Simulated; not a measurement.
**Energy profile**

The step: CH₅NOSi ([NH2][C]([O])[SiH3]) + HF → CH₅NOSi ([NH2][C]([OH])[SiH2]) + HF; bonds formed: H1–F7, O5–H6; bonds broken: H1–Si2, H6–F7 (atoms numbered as in the saddle structure below).

| atom | x (Å) | y (Å) | z (Å) |
| --- | --- | --- | --- |
| H1 | -1.3923 | -1.4564 | -0.6775 |
| Si2 | 0.3280 | -1.0057 | -0.9714 |
| C3 | 0.0687 | 0.4438 | 0.3367 |
| N4 | 0.9589 | 1.3670 | 0.6255 |
| O5 | -1.0439 | 0.5323 | 0.9698 |
| H6 | -1.6947 | -0.2120 | 0.6293 |
| F7 | -2.3306 | -1.2607 | -0.0403 |
| H8 | 0.9929 | -0.1981 | -2.0516 |
| H9 | 1.5015 | -1.6552 | -0.2925 |
| H10 | 1.8546 | 1.3531 | 0.1713 |
| H11 | 0.7572 | 2.0920 | 1.3008 |

Electronic energies by CCSD(T) at an estimated basis limit (MP2 extrapolated from triple and quadruple zeta, plus CCSD(T) − MP2 in triple zeta), on PBE0-D4/def2-TZVP structures; CH₆FNOSi, closed shell; no counterpoise correction. Basis: def2-TZVPP and def2-QZVPP; cores frozen in the correlated methods. Extrapolation: Hartree–Fock as exp(−7.88 √X), correlation as X^−2.97.

(1) Give the profile in kJ/mol, counted from the separated reactants. (Judge from chemistry; the value comes from the calculation.)

The T1 diagnostic stays at or below 0.020.

## Answers

(1) Computed:
```
                                                                                                                     point  kJ/mol
 separated: CH₅NOSi (linked as [NH2][C]([O])[SiH3]; H1, Si2, C3, N4, O5, H8, H9, H10, H11; singlet) + HF (H6, F7; singlet)     0.0
                                                                                                           start structure   -49.3
                                                                                                                    saddle   109.9
                                                                                                             end structure    97.0
separated: HF (H1, F7; singlet) + CH₅NOSi (linked as [NH2][C]([OH])[SiH2]; Si2, C3, N4, O5, H6, H8, H9, H10, H11; singlet)   142.2
```

For scale, one of the runs: CCSD(T)/def2-TZVPP, 250 basis functions, launched by `dft run in.yaml --threads 8 --pin off --events-out ev --progress --plain --max-ram 19148MiB`. The run took 25 s on 8 CPU threads of an AMD EPYC 9R45 (shared host), with 5.6 GiB of host memory at its peak.
